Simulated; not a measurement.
## Nudged elastic band run: ClGeH5

Input file:

```yaml
crystal:
  periodic: [false, false, false]
  atoms:
    - { symbol: Ge, position_ang: [0.69923, 0.0, -0.28238] }
    - { symbol: Cl, position_ang: [0.150552, 0.0, 1.833139] }
    - { symbol: H, position_ang: [2.235086, 0.0, -0.367541] }
    - { symbol: H, position_ang: [0.103213, 1.270803, -0.911453] }
    - { symbol: H, position_ang: [0.103213, -1.270803, -0.911453] }
    - { symbol: H, position_ang: [-3.65122, 0.0, 1.884047] }
    - { symbol: H, position_ang: [-2.891176, 0.0, 1.913643] }
basis:
  gaussian: { orbitals: def2-SVP }
hamiltonian:
  xc: b3lyp
neb:
  order_check: false
  images: 7
  f_tol: 0.03
  max_iterations: 60
  final_atoms:
    - { symbol: Ge, position_ang: [-0.18976556, 0.0, -0.58859651] }
    - { symbol: Cl, position_ang: [-0.72698453, 0.0, 3.55702923] }
    - { symbol: H, position_ang: [0.9703332, 0.0, 0.41956743] }
    - { symbol: H, position_ang: [-0.12235125, 1.258728, -1.47267098] }
    - { symbol: H, position_ang: [-0.12235125, -1.258728, -1.47267098] }
    - { symbol: H, position_ang: [-1.53406331, 0.0, 0.17128047] }
    - { symbol: H, position_ang: [-1.52591931, 0.0, 2.54406334] }
  initial_path:
    images:
      - { positions_ang: [[0.69923, 0.0, -0.28238], [0.150552, 0.0, 1.833139], [2.235086, 0.0, -0.367541], [0.103213, 1.270803, -0.911453], [0.103213, -1.270803, -0.911453], [-3.65122, 0.0, 1.884047], [-2.891176, 0.0, 1.913643]] }
      - { positions_ang: [[0.53522012, 0.0, -0.19948091], [0.05881863, 0.0, 2.02637282], [2.06367774, 0.0, -0.35483606], [-0.08032524, 1.26930225, -0.81810838], [-0.08032524, -1.26930225, -0.81810838], [-3.17900143, 0.0, 1.5260894], [-2.56916659, 0.0, 1.79607352]] }
      - { positions_ang: [[0.37121024, 0.0, -0.11658182], [-0.03291474, 0.0, 2.21960664], [1.89226949, 0.0, -0.34213113], [-0.26386347, 1.2678015, -0.72476377], [-0.26386347, -1.2678015, -0.72476377], [-2.70678286, 0.0, 1.16813181], [-2.24715718, 0.0, 1.67850404]] }
      - { positions_ang: [[0.20720037, 0.0, -0.03368273], [-0.12464811, 0.0, 2.41284045], [1.72086123, 0.0, -0.32942619], [-0.44740171, 1.26630075, -0.63141915], [-0.44740171, -1.26630075, -0.63141915], [-2.2345643, 0.0, 0.81017421], [-1.92514776, 0.0, 1.56093456]] }
      - { positions_ang: [[0.04319049, 0.0, 0.04921636], [-0.21638148, 0.0, 2.60607427], [1.54945297, 0.0, -0.31672126], [-0.63093995, 1.2648, -0.53807453], [-0.63093995, -1.2648, -0.53807453], [-1.76234573, 0.0, 0.45221662], [-1.60313835, 0.0, 1.44336508]] }
      - { positions_ang: [[-0.01504852, 0.0, -0.11023686], [-0.34403224, 0.0, 2.84381301], [1.40467303, 0.0, -0.13264908], [-0.50379277, 1.263282, -0.77172365], [-0.50379277, -1.263282, -0.77172365], [-1.70527513, 0.0, 0.38198258], [-1.58383359, 0.0, 1.71853964]] }
      - { positions_ang: [[-0.07328754, 0.0, -0.26969007], [-0.471683, 0.0, 3.08155175], [1.25989309, 0.0, 0.05142309], [-0.3766456, 1.261764, -1.00537276], [-0.3766456, -1.261764, -1.00537276], [-1.64820452, 0.0, 0.31174854], [-1.56452883, 0.0, 1.99371421]] }
      - { positions_ang: [[-0.13152655, 0.0, -0.42914329], [-0.59933377, 0.0, 3.31929049], [1.11511314, 0.0, 0.23549526], [-0.24949842, 1.260246, -1.23902187], [-0.24949842, -1.260246, -1.23902187], [-1.59113392, 0.0, 0.2415145], [-1.54522407, 0.0, 2.26888877]] }
      - { positions_ang: [[-0.18976556, 0.0, -0.58859651], [-0.72698453, 0.0, 3.55702923], [0.9703332, 0.0, 0.41956743], [-0.12235125, 1.258728, -1.47267098], [-0.12235125, -1.258728, -1.47267098], [-1.53406331, 0.0, 0.17128047], [-1.52591931, 0.0, 2.54406334]] }
```

Launched with:

```bash
$ dft run input.yaml --threads 1 --pin off --max-ram 2048MiB --backend cpu --events-out ev --progress --plain --runs-dir out
```

Output, in part (warnings, iteration lines, the closing report on the highest movable image, with atoms numbered from 0):

```
NEB end point (image 0): max|allowed force component| = 2.800e-2 eV/Å (the criterion of neb.relax_end_points is 1.000e-2)
NEB end point (image 8): max|allowed force component| = 9.651e-3 eV/Å (the criterion of neb.relax_end_points is 1.000e-2)
NEB iter   1: max|band force component| = 5.132e0 eV/Å  barrier→ = 3.3380 eV  barrier← = 2.8843 eV  Δτ_max = 0.2000 Å  (222 SCF iters)
NEB iter   2: max|band force component| = 1.930e0 eV/Å  barrier→ = 2.3750 eV  barrier← = 1.9212 eV  Δτ_max = 0.2000 Å  (190 SCF iters)
NEB iter   3: max|band force component| = 1.159e0 eV/Å  barrier→ = 2.2299 eV  barrier← = 1.7761 eV  Δτ_max = 0.1948 Å  (185 SCF iters)
NEB iter   4: max|band force component| = 1.184e0 eV/Å  barrier→ = 2.4774 eV  barrier← = 2.0236 eV  Δτ_max = 0.0987 Å  (181 SCF iters)
NEB iter   5: max|band force component| = 1.146e0 eV/Å  barrier→ = 2.3916 eV  barrier← = 1.9379 eV  Δτ_max = 0.0962 Å  (176 SCF iters)
NEB iter   6: max|band force component| = 5.963e-1 eV/Å  barrier→ = 2.2905 eV  barrier← = 1.8367 eV  Δτ_max = 0.0622 Å  (177 SCF iters)
NEB iter   7: max|band force component| = 6.246e-1 eV/Å  barrier→ = 2.2024 eV  barrier← = 1.7486 eV  Δτ_max = 0.0311 Å  (167 SCF iters)
NEB iter   8: max|band force component| = 7.944e-1 eV/Å  barrier→ = 2.1705 eV  barrier← = 1.7167 eV  CI = image 5  Δτ_max = 0.0312 Å  (166 SCF iters)
NEB iter   9: max|band force component| = 5.944e-1 eV/Å  barrier→ = 2.2427 eV  barrier← = 1.7889 eV  CI = image 5  Δτ_max = 0.0634 Å  (163 SCF iters)
NEB iter  10: max|band force component| = 1.891e-1 eV/Å  barrier→ = 2.2956 eV  barrier← = 1.8419 eV  CI = image 5  Δτ_max = 0.0545 Å  (171 SCF iters)
NEB iter  11: max|band force component| = 9.030e-2 eV/Å  barrier→ = 2.2936 eV  barrier← = 1.8398 eV  CI = image 5  Δτ_max = 0.0265 Å  (157 SCF iters)
NEB iter  12: max|band force component| = 5.783e-2 eV/Å  barrier→ = 2.2929 eV  barrier← = 1.8392 eV  CI = image 5  Δτ_max = 0.0083 Å  (145 SCF iters)
NEB iter  13: max|band force component| = 2.529e-2 eV/Å  barrier→ = 2.2927 eV  barrier← = 1.8389 eV  CI = image 5  Δτ_max = 0.0000 Å  (318 SCF iters)
Total energy: -69110.90757212 eV, -2539.7790082196 hartree
Atom 0 at    -0.141458    -0.000000    -0.099646 Å, force     0.020933    -0.000000    -0.007431 eV/Å
Atom 1 at    -0.223762     0.000000     2.612705 Å, force    -0.011214    -0.000000    -0.012205 eV/Å
Atom 2 at     1.361235    -0.000000     0.231632 Å, force    -0.010007     0.000000     0.000535 eV/Å
Atom 3 at    -0.513084     1.300223    -0.835678 Å, force    -0.000144     0.000683    -0.002815 eV/Å
Atom 4 at    -0.513084    -1.300223    -0.835678 Å, force    -0.000144    -0.000683    -0.002815 eV/Å
Atom 5 at    -1.809054     0.000000     0.614398 Å, force    -0.005452     0.000000     0.001091 eV/Å
Atom 6 at    -1.411895    -0.000000     1.470269 Å, force     0.006028     0.000000     0.023641 eV/Å
Dipole moment:    -0.067280    -0.000000    -0.646158 e Å
```

The forces met the threshold. Neighbouring images differ by up to 1.4 eV, so the band resolves the path poorly. A vibrational analysis at the climbing image gives 2 clearly imaginary modes (1193i, 119i cm⁻¹): a point of higher order, so a lower path passes nearby. The orbitals stay closed-shell, which can raise the energy where a bond breaks towards radicals; this wasn't checked here.

Final band (atoms are numbered from 1 in the order of the input):

```csv
image,path coordinate (Å),energy (kcal/mol),Ge1–Cl2 (Å),H6–H7 (Å),Ge1–H6 (Å)
0,0.00,0.0,2.19,0.76,4.86
1,0.78,0.1,2.19,0.76,4.29
2,1.56,0.3,2.19,0.76,3.64
3,2.34,2.8,2.19,0.76,2.90
4,3.13,20.1,2.30,0.77,2.28
5,3.91,52.9,2.71,0.94,1.81
6,4.61,24.9,3.16,1.38,1.59
7,5.31,11.7,3.72,1.75,1.55
8,6.02,10.5,4.18,2.37,1.54
```

Time of the run: 3.8 min on 1 thread of Arm Neoverse V1, with other jobs on the host, peak memory 0.17 GiB.
